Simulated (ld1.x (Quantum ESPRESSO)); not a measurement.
**Building the ultrasoft potential for thallium (Tl) (PBEsol, fully relativistic).**

* Element: Tl
* Generator: ld1.x (Quantum ESPRESSO) 7.5
* Type: ultrasoft
* Functional: PBEsol
* Relativity: fully relativistic
* Frozen core: [Kr] 4d10 4f14 5s2
* Valence charge: 19
* Reference configuration: 5p6 5d10 6s2 6p1
* Partial waves: 6s (bound): rcut 1.50, rcutus 1.85 bohr; 6s channel at -0.25 Ry: rcut 1.50, rcutus 1.85 bohr; 5p (bound): rcut 1.55, rcutus 1.85 bohr; 6p (bound): rcut 1.55, rcutus 1.85 bohr; 5d (bound): rcut 1.85, rcutus 2.10 bohr; 5d channel at 2.65 Ry: rcut 1.85, rcutus 2.10 bohr; 5f channel at 0.25 Ry: rcut 1.40, rcutus 1.75 bohr; 5f channel at 2.75 Ry: rcut 1.40, rcutus 1.75 bohr
* Local potential: all-electron potential smoothed inside 1.75 bohr (lloc = -1)
* Core correction: a·sin(br)/r model core, default radius (core density twice the valence density)
* Augmentation charge: built from norm-conserving waves at rcut, not smoothed further

Open shells are filled in proportion to 2j + 1 (rel_dist='average').

All-electron outer shells of the reference configuration (PBEsol, scalar-relativistic, ld1.x):

```csv
shell,level (eV),outermost node (bohr),outermost maximum (bohr)
5s,-131.04,0.46,0.80
4f,-114.08,–,0.36
5p,-76.09,0.50,0.90
5d,-15.48,0.53,1.11
6s,-9.60,1.04,2.08
6p,-2.36,1.23,2.91
```

(1) Does the generator finish with these settings?

## Answers

(1) No. ld1.x (Quantum ESPRESSO) 7.5 stopped with "run_pseudo: Errors in PS-KS equation": the pseudo-atom solver did not find the valence states with the expected number of nodes, which is the usual sign of a ghost state. Before that it printed "Warning: n=1, l=0 expected 0 nodes, found 1".

Run time: the calculation behind this lasted 2.4 s of wall time on one thread (processor not recorded).
